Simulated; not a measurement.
Consider the formal exchange of groups at a B–B bond: `BB(C)F` + `C#CC(=C)C` → `C=C(C)B(C)F` + `BC#C`.

Computed with an electronic-structure code on PBE0-D4/def2-TZVP structures; ΔE is electronic, products minus reactants. CCSD(T)/CBS adds triple-zeta CCSD(T) − MP2 to the extrapolated MP2 energy (def2 sets, frozen cores). DFT in def2-TZVPP. One conformer a species, not always the lowest.

```json
{"level": "PBE-D4", "ΔE (kJ/mol)": "-96.1"}
{"level": "r2SCAN-D4", "ΔE (kJ/mol)": "-103.3"}
{"level": "ωB97M-V", "ΔE (kJ/mol)": "-106.8"}
{"level": "PBE", "ΔE (kJ/mol)": "-94.3"}
{"level": "CCSD(T)/def2-SVP", "ΔE (kJ/mol)": "-101.8"}
{"level": "SCS-MP2/def2-TZVPP", "ΔE (kJ/mol)": "-102.9"}
{"level": "CCSD/def2-TZVPP", "ΔE (kJ/mol)": "-102.8"}
{"level": "CCSD/CBS(def2)", "ΔE (kJ/mol)": "-102.5"}
```

Problem. What does CCSD(T)/CBS give? (An estimate is asked.)

Solution. Computed: -103.6 kJ/mol. The listed levels differ from it by 7.5, 0.3, -3.2, 9.3, 1.8, 0.7, 0.8, 1.1 kJ/mol.

Largest T1 diagnostic among the species: 0.014.

Leaving LDA and LC-ωPBE aside and taking each functional with its dispersion term where it has one, the values, not all of them listed here, spread over 10.7 kJ/mol, from ωB97M-V to revPBE-D4. LDA lies −3.3 kJ/mol from PBE without D4. From BLYP to BHLYP (50 % exact exchange), in def2-TZVPP and without D4, ΔE moves by −5.0 kJ/mol.

CCSD(T)/CBS has its own doubt, a few kJ/mol and more with outer-core shells, so smaller differences from it don't rank the levels.

Wall-clock times of runs on species here (6 to 14 atoms): revPBE-D4/def2-TZVPP single point (4 runs), 1.2 to 3.2 s each; PBE-D4/def2-TZVPP single point (4 runs), 1.9 to 12 s each; wB97M-V/def2-TZVPP single point (4 runs), 7 to 15 s each; PBE0-D4/def2-TZVP vibrational analysis (3 runs), 75 s to 4.3 min each. They ran on 2 to 4 threads of AMD EPYC 7B13 or Intel Xeon Platinum 8259CL (where recorded). Some hosts were shared, and the program was a development build.
